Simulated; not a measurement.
The numbers below are computed, except where a source is named.
Q: Species: Pa II. Configuration: [Rn] 5f2 7s2. Level of theory: scalar-relativistic Kohn-Sham, r2SCAN, spin-unpolarised, spherical densities, finite nucleus; meta-GGA in the generalised Kohn-Sham scheme; Fermi nuclear charge, rms radius 5.6995 fm (a radial shooting solver on a logarithmic mesh with Libxc functionals). Some entries of the table are withheld. Estimate them.

| orbital | occ. | eigenvalue (eV) | <1/r> (bohr^-1) |
|---|---|---|---|
| 1s | 2 | -113024.8 | 120.2 |
| 2s | 2 | -21087.31 | 28.35 |
| 2p | 6 | -17592.75 | 23.82 |
| 3s | 2 | -5323.781 | 10.47 |
| 3p | 6 | -4347.225 | 9.190 |
| 3d | 10 | -3481.267 | 8.528 |
| 4s | 2 | -1360.415 | 4.558 |
| 4p | 6 | -1040.065 | 4.027 |
| 4d | 10 | (1) | 3.635 |
| 4f | 14 | -359.4901 | 3.285 |
| 5s | 2 | -306.1855 | 2.034 |
| 5p | 6 | -208.1268 | 1.761 |
| 5d | 10 | -102.2916 | 1.456 |
| 6s | 2 | -54.0996 | 0.8680 |
| 6p | 6 | -30.3428 | (2) |
| 7s | 2 | -9.7654 | 0.3291 |
| 5f | 2 | (3) | 0.8712 |
| 6d | 0 | -8.4811 | 0.4361 |
| 7p | 0 | -5.4416 | 0.2643 |

A: 
(1) 4d eigenvalue (eV): -710.2752
(2) 6p <1/r> (bohr^-1): 0.6975
(3) 5f eigenvalue (eV): -9.2143

Time and hardware: the calculation behind this took 0.16 s of wall time on one thread (processor not recorded).
